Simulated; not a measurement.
Task: Numerical settings for the astatine ion At+, [Hg] 6p4. Calculated with a radial shooting solver on a logarithmic mesh with Libxc functionals: scalar-relativistic Kohn-Sham, PBEsol, spin-polarised, spherical densities, finite nucleus; open shells are filled with parallel spins first (spin-orbit coupling, left out, can overturn this in heavy ions); Fermi nuclear charge, rms radius 5.5391 fm. The defaults (mesh step 0.008 in ln r, mesh end at 40 bohr or more with all orbitals vanishing there, Anderson mixing 0.5 over 9 steps, residual threshold near 1e-9 with the energy settled to 1e-9 hartree or 1e-11 of itself, here a cap of 61 iterations) give E = -22853.651 hartree and 6p at -13.725 eV in 15 iterations. Run on one thread of a shared host, so times are rough (Arm Neoverse N1): 0.39 s of CPU time, 0.39 s wall, 15 iterations on 2360 mesh points. One setting is changed at a time: mesh step in ln r 0.012; mesh step in ln r 0.005; mesh step in ln r 0.03; mesh end (bohr) 2; mesh end (bohr) 1; residual threshold 1e-13; residual threshold 1e-05; mixing 1.5; linear mixing, mixing 0.05; linear mixing, mixing 1; mixing history 3; iteration cap 3. Which runs fail to converge, and which converge to a wrong energy?

Result: Not converged within the cap: linear mixing, mixing 0.05; linear mixing, mixing 1; iteration cap 3. Settled on a wrong energy, with an occupied level pushed above zero by the early mesh end: mesh end (bohr) 2 (+19.4 hartree); mesh end (bohr) 1 (+405 hartree). Apart from these: no run marked as converged misses the energy by more than 1 mhartree.
